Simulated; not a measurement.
**Abstraction of Cl: C2H5ClMg + CF3 → C2H5Mg + CClF3**

Species: C2H5ClMg `C[CH2][Mg][Cl]`, singlet; CF3 (trifluoromethyl radical) `F[C](F)F`, doublet; C2H5Mg `C[CH2][Mg]`, doublet; CClF3 `FC(F)(F)Cl`, singlet. A radical takes Cl: the energy is the difference in strength between the Mg–Cl bond broken and the C–Cl bond made.

Shapes, held fixed at every level: PBE0-D4/def2-TZVP. Programs: an electronic-structure code. The zero-point and thermal change to 298 K, harmonic and unscaled (PBE0-D4/def2-TZVP), is -0.2 kJ/mol.

| level | kind | ΔH(298 K) (kJ/mol) | less CCSD(T)/def2-TZVPP | core time (sum over the molecules) |
| --- | --- | --- | --- | --- |
| MP2/def2-TZVPP | perturbation theory | +107.3 | -1.6 | – |
| HF/def2-TZVPP | Hartree–Fock | +150.5 | +41.6 | – |
| r2SCAN-D4/def2-TZVPP | meta-GGA | +114.5 | +5.6 | 36 s |
| B3LYP-D4/def2-TZVPP | global hybrid | +110.1 | +1.2 | 25 s |
| PBE0-D4/def2-TZVPP | global hybrid | +100.8 | -8.1 | 18 s |
| wB97M-V/def2-TZVPP | range-separated hybrid | +108.1 | -0.8 | 67 s |
| B2PLYP/def2-TZVPP | double hybrid | +118.6 | +9.7 | 32 s |
| CCSD(T)/def2-TZVPP | coupled cluster or CI | +108.9 | 0.0 | 7 min |

The highest level, CCSD(T)/def2-TZVPP, gives ΔH(298 K) = +108.9 kJ/mol; the levels span +100.8 to +150.5. The column of differences is taken from that level and isn't an error. No measured value is set beside it here. Open shells run unrestricted. Outer-core shells of Mg are correlated, in sets that cover them unevenly. Core time is wall time times threads, on shared x86 and Arm servers, and rough.

Time and hardware: 28 timed runs behind this (inputs of 4 to 9 atoms) took 1.3 to 68 s of wall time each (median 3.8 s), on 2 to 4 threads of Arm Neoverse V2 (where recorded). Of these: PBE0-D4/def2-TZVPP single point (4 runs), 1.3 to 2.3 s each; PBE0-D4/def2-TZVP vibrational analysis (4 runs), 20 to 68 s each. This isn't a like-for-like benchmark. Some hosts were shared, and the program was a development build.
